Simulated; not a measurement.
The gradient vanishes at this geometry of NbCl5 (point group D3h).

```xyz
6

Nb     0.0000     0.0001     0.0000
Cl     1.8666    -0.4131    -1.2107
Cl     0.9709    -1.0111     1.8417
Cl    -0.9716     1.0092    -1.8423
Cl    -1.6769    -1.5186     0.0515
Cl    -0.1889     1.9337     1.1600
```
Charge 0, spin multiplicity 1.

Question: Minimum or saddle, according to PBE0/def2-TZVP with def2 ECPs, restricted?

Answer: Minimum. Vibrational wavenumbers (cm⁻¹): 58, 58, 148, 148, 177, 183, 183, 324, 402, 402, 440, 440.
